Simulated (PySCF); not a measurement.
H2O4W, charge +1, doublet, geometry from GFN2-xTB (such geometries of metal compounds can be far from the true shape) (the multiplicity is a formal guess) (core potentials on W).

Here is a job for PySCF.
```python
from pyscf import gto, scf, dft

mol = gto.M(
    atom='''
W     0.026920    0.000100    0.003894
O     1.179410    0.800682   -1.007299
O     0.851421   -0.793162    1.301048
O    -0.837164   -1.250433   -0.982338
H    -1.210380   -1.969279   -1.531708
O    -1.090252    1.243297    0.703547
H    -1.609044    1.958839    1.123893
''',
    basis='def2-sv(p)',
    ecp={'W': 'def2-sv(p)'},
    charge=1,
    spin=1,
    verbose=3,
)

mf = dft.UKS(mol)
mf.xc = 'b3lyp'
mf.kernel()
```

Task: What does this run give for the <S^2>, HOMO energy, nuclear repulsion energy, Mulliken (on the basis functions themselves) charges in atom order, total energy?

Result: 
The <S^2> is 0.796, the HOMO energy is -15.59 eV and the nuclear repulsion energy comes out as 225.0724 Eh. The Mulliken (on the basis functions themselves) charges in atom order comes out as W1 1.89, O2 -0.26, O3 -0.26, O4 -0.63, H5 0.45, O6 -0.63, H7 0.45 and the total energy is -368.709681 Ha.

These values belong to the state on which the SCF converged, which isn't shown to be the lowest.
